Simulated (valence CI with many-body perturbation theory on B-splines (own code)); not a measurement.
# Valence orbitals of At²²⁺

Method: valence CI with perturbative core correlation (CI+MBPT): three valence electrons over a frozen Dirac-Fock core [Kr] 4d10 4f14, a basis of 11 s, 11 p, 10 d, 8 f, 5 g, 2 h functions for each j, with the one-electron correlation potential Σ1, the two-electron term Σ2, the three-electron term Σ3, Breit, model QED; selected CI, second order for the rest, scaled by the run's own slope (own B-spline code, finite nucleus).

No measured levels were compared; by estimate levels hold to about 250 cm⁻¹ or 0.2 % of their energy and the worst to 1 %, as in measured heavy ions of charge 2 to 7. The list stops below the first excitations out of the core.

These are the spectroscopic orbitals of the CI (the correlating ones are not listed), shaped by the core and the other valence electrons. h is the expectation value of the core's Dirac-Fock operator, without the valence repulsion; Σ1 is computed up to l = 3 at one energy for each symmetry, that of its lowest orbital but kept below the first core excitation, so for empty shells it is not the orbital's own correlation shift; Breit and QED include the response of the core.

| Orbital | h (hartree) | Σ1 (cm⁻¹) | Breit (cm⁻¹) | QED (cm⁻¹) | ⟨r⟩ (bohr) |
| --- | --- | --- | --- | --- | --- |
| 5s1/2 | -26.768 | -24197 | 4865 | 4149 | 0.7311 |
| 6s1/2 | -15.77 | -7646 | 2074 | 1760 | 1.241 |
| 7s1/2 | -10.455 | -3541 | 1067 | 918 | 1.880 |
| 8s1/2 | -7.4501 | -1980 | 632 | 544 | 2.646 |
| 9s1/2 | -5.5804 | -1230 | 406 | 350 | 3.542 |
| 10s1/2 | -4.3367 | -821 | 277 | 238 | 4.569 |
| 5p1/2 | -24.78 | -23141 | 7388 | 319 | 0.7552 |
| 6p1/2 | -14.819 | -7370 | 3149 | 133 | 1.290 |
| 7p1/2 | -9.9284 | -3523 | 1668 | 71.5 | 1.947 |
| 8p1/2 | -7.1281 | -2002 | 1004 | 43.1 | 2.734 |
| 9p1/2 | -5.3692 | -1258 | 652 | 28.0 | 3.651 |
| 10p1/2 | -4.1909 | -846 | 447 | 19.2 | 4.698 |
| 5p3/2 | -23.241 | -18512 | 3822 | 575 | 0.8084 |
| 6p3/2 | -14.121 | -6278 | 1689 | 252 | 1.356 |
| 7p3/2 | -9.5463 | -3079 | 1027 | 138 | 2.027 |
| 8p3/2 | -6.8953 | -1775 | 624 | 83.6 | 2.828 |
| 9p3/2 | -5.2167 | -1126 | 408 | 54.6 | 3.759 |
| 10p3/2 | -4.0855 | -762 | 282 | 37.7 | 4.820 |
| 5d3/2 | -20.109 | -14642 | 2508 | -168 | 0.8652 |
| 6d3/2 | -12.587 | -5471 | 1179 | -78.7 | 1.454 |
| 7d3/2 | -8.6767 | -2831 | 666 | -44.4 | 2.164 |
| 8d3/2 | -6.3543 | -1685 | 415 | -27.5 | 3.004 |
| 9d3/2 | -4.8573 | -1093 | 276 | -18.3 | 3.974 |
| 5d5/2 | -19.823 | -13825 | 1552 | -25.8 | 0.8798 |
| 6d5/2 | -12.449 | -5241 | 728 | -12.4 | 1.471 |
| 7d5/2 | -8.5984 | -2725 | 421 | -7.0 | 2.185 |
| 8d5/2 | -6.3054 | -1626 | 262 | -4.3 | 3.028 |
| 9d5/2 | -4.8246 | -1056 | 174 | -2.9 | 4.002 |
| 5f5/2 | -16.069 | -9525 | 461 | -117 | 0.9811 |
| 6f5/2 | -10.592 | -4350 | 258 | -61.8 | 1.624 |
| 7f5/2 | -7.5314 | -2438 | 157 | -36.7 | 2.393 |
| 8f5/2 | -5.6334 | -1520 | 103 | -23.6 | 3.292 |
| 5f7/2 | -16.003 | -9318 | 66.9 | -72.0 | 0.9864 |
| 6f7/2 | -10.558 | -4263 | 38.3 | -38.2 | 1.630 |
| 7f7/2 | -7.5111 | -2389 | 24.4 | -22.8 | 2.401 |
| 8f7/2 | -5.6203 | -1489 | 15.9 | -14.7 | 3.300 |
| 5g7/2 | -12.856 |  | 38.6 | -5.0 | 1.097 |
| 6g7/2 | -8.9703 |  | 23.3 | -6.0 | 1.782 |
| 7g7/2 | -6.5834 |  | 13.1 | -5.0 | 2.604 |
| 5g9/2 | -12.856 |  | -44.0 | 0.9 | 1.097 |
| 6g9/2 | -8.969 |  | -44.4 | -2.0 | 1.783 |
| 7g9/2 | -6.582 |  | -34.2 | -2.2 | 2.605 |
| 6h9/2 | -8.6485 |  |  |  | 1.682 |
| 6h11/2 | -8.6472 |  |  |  | 1.683 |

Among the shells of the start configuration 5s2 5p1, Σ1 is largest in size for 5s1/2, where it is 0.41 % of h.

Lowest root of each symmetry, sizes in configuration state functions:

| J | Parity | Roots | Reference | Variational | Second order | Change by selected CI (cm⁻¹) | Change by second order (cm⁻¹) |
| --- | --- | --- | --- | --- | --- | --- | --- |
| 1/2 | even | 2 | 97 | 3749 | 9337 | -1559 | -1 |
| 3/2 | even | 2 | 158 | 5822 | 23407 | -671 | -2 |
| 5/2 | even | 2 | 172 | 6717 | 25200 | -1152 | -4 |
| 1/2 | odd | 1 | 70 | 2090 | 9022 | -1887 | -2 |
| 3/2 | odd | 1 | 111 | 3129 | 16185 | -1770 | -4 |

Cost: a run of the calculation behind this needed 94 s on one thread of Arm Neoverse V2. The host was shared with other jobs, which can slow a run.
